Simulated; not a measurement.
Results of a calculation; reference values are marked as such.
Species: At I. Configuration: [Xe] 4f14 5d10 6s1 6p6 (not the ground configuration).

Code: a radial shooting solver on a logarithmic mesh with Libxc functionals. Model: Dirac Kohn-Sham, BLYP, spin-unpolarised, spherical densities, point nucleus.

Energy parts (eV):
total: -623911.49
kinetic: 736980.49
electron-nucleus: -1587760.00
Hartree: 238209.11
exchange-correlation: -11341.10

Orbitals (lengths in bohr, moments of r in powers of bohr; r(90%) holds 90 % of the orbital's charge):
orbital,occ.,eigenvalue (eV),<r^2>,<r>,r(90%),small-component weight
1s1/2,2,-95768.32,0.0003248,0.01528,0.0281,1.06e-01
2s1/2,2,-17345.96,0.004850,0.06355,0.100,2.47e-02
2p1/2,2,-16678.32,0.003394,0.05195,0.0872,2.48e-02
2p3/2,4,-14076.85,0.004571,0.06125,0.0995,2.15e-02
3s1/2,2,-4232.185,0.03139,0.1652,0.244,8.35e-03
3p1/2,2,-3930.487,0.02843,0.1559,0.235,8.30e-03
3p3/2,4,-3344.035,0.03470,0.1728,0.259,7.36e-03
3d3/2,4,-2854.171,0.02632,0.1498,0.233,7.25e-03
3d5/2,6,-2730.895,0.02801,0.1548,0.239,7.00e-03
4s1/2,2,-997.3914,0.1489,0.3630,0.521,2.92e-03
4p1/2,2,-865.1576,0.1503,0.3632,0.527,2.83e-03
4p3/2,4,-718.6688,0.1803,0.3983,0.577,2.46e-03
4d3/2,4,-504.7359,0.1847,0.4000,0.595,2.26e-03
4d5/2,6,-477.4345,0.1948,0.4111,0.611,2.17e-03
4f5/2,6,-198.6278,0.2045,0.4150,0.653,1.81e-03
4f7/2,8,-192.1332,0.2102,0.4209,0.662,1.78e-03
5s1/2,2,-187.1737,0.6968,0.7889,1.12,8.37e-04
5p1/2,2,-139.9398,0.7834,0.8344,1.20,7.48e-04
5p3/2,4,-110.0304,0.9528,0.9201,1.32,6.31e-04
5d3/2,4,-42.9804,1.389,1.100,1.63,4.43e-04
5d5/2,6,-39.0454,1.485,1.137,1.69,4.17e-04
6s1/2,1,-20.0423,4.230,1.937,2.81,1.54e-04
6p1/2,2,-9.4178,6.251,2.336,3.48,1.04e-04
6p3/2,4,-6.2873,8.465,2.710,4.07,7.64e-05

The highest occupied level is 6p3/2 at -6.287 eV. The density falls to 0.001 e/bohr^3 at r = 4.72 bohr. Summed over all electrons, <r^2> = 78.53 bohr^2, which gives a Langevin (diamagnetic) susceptibility term of -62.2 x 10^-6 cm^3/mol.

Cost: the calculation behind this needed 0.25 s (wall time) on one thread (processor not recorded).
